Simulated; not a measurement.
The numbers below are computed, except where a source is named.
Pt23+, 55 electrons, occupied as [Kr] 4d10 4f9. Level of theory: scalar-relativistic Kohn-Sham, BP86, spin-unpolarised, spherical densities, finite nucleus; Fermi nuclear charge, rms radius 5.427 fm (a radial shooting solver on a logarithmic mesh with Libxc functionals).

X-ray form factor f0, the Fourier transform of the density (f0(0) = 55):

sin(theta)/lambda (1/angstrom),f0 (electrons)
0.05,54.878
0.1,54.514
0.15,53.916
0.2,53.096
0.25,52.070
0.3,50.859
0.4,47.974
0.5,44.645
0.6,41.083
0.8,34.010
1,27.888
1.25,22.231
1.5,18.585
2,14.613

The calculation behind this took 0.15 s of wall time on one thread (processor not recorded).
